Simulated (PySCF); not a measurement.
C9H8N2S, SMILES Cc1ccsc1-c1cncnc1.

The structure is a stationary point at B3LYP-D3(BJ)/def2-SVP. The structure was generated by enumeration, and PubChem lists no compound with its InChIKey, so it may never have been made. One conformer was computed; it need not be the lowest.

Two levels are set side by side: PBE/def2-SVP (PySCF) and M06-2X/def2-SVP (PySCF). Same geometry, gas phase. Differences are taken from unrounded values.

| quantity | M06-2X |
|---|---|
| orbital gap (eV) | 6.96 |
| highest occupied level (eV) | -7.66 |
| lowest empty level (eV) | -0.71 |
| dipole moment (D) | 3.05 |
| mean polarisability (bohr³) | 119.4 |

### Question
What does PBE give, and how far is it from M06-2X? (Estimate from the structure and the level; the computed values follow.)

### Answer

```tsv
quantity	PBE	PBE minus M06-2X
orbital gap (eV)	3.19	-3.77
highest occupied level (eV)	-5.48	2.18
lowest empty level (eV)	-2.29	-1.58
dipole moment (D)	3.05	0.00
mean polarisability (bohr³)	125.7	6.3
```

Without exact exchange PBE keeps part of each electron's self-repulsion, which lifts occupied levels and narrows the gap. PBE's more diffuse valence density responds more strongly to a field. Differences between two approximate levels are no errors against the true value.

Rough cost on one machine, each run with all the roots and properties that it gave: M06-2X against PBE about 3 times.
